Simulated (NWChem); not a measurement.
Species: CH7BO; SMILES of its parts B.CO

```xyz
10

B     -0.2553     1.4124     0.0115
H     -0.9113     1.3710    -1.0232
H     -0.9208     1.4135     1.0324
H      0.6689     2.2081    -0.0051
C     -0.2941    -1.1946    -0.0211
O      0.5251    -0.0322     0.0612
H     -0.8831    -1.1916    -0.9506
H     -0.9750    -1.1529     0.8367
H      0.3366    -2.0920     0.0453
H      1.1877    -0.0286    -0.6412
```
Atoms are numbered in this order, from 1.

All runs use the structure optimised with PBE0/def2-SVP.

Task: Give the principal values of the shielding tensors (ppm) of B1, C5, O6 from LDA (Slater exchange, VWN5)/pcSseg-1, GIAO (NWChem), with their diamagnetic and paramagnetic parts as GIAO splits them.

Result: 
```json
[
 {"atom": "B1", "σ11": "63.8", "σ22": "66.2", "σ33": "149.5", "isotropic": "93.2", "diamagnetic": "194.0", "paramagnetic": "-100.8"},
 {"atom": "C5", "σ11": "79.1", "σ22": "88.6", "σ33": "183.8", "isotropic": "117.2", "diamagnetic": "249.9", "paramagnetic": "-132.7"},
 {"atom": "O6", "σ11": "271.9", "σ22": "280.8", "σ33": "386.1", "isotropic": "312.9", "diamagnetic": "390.1", "paramagnetic": "-77.2"}
]
```
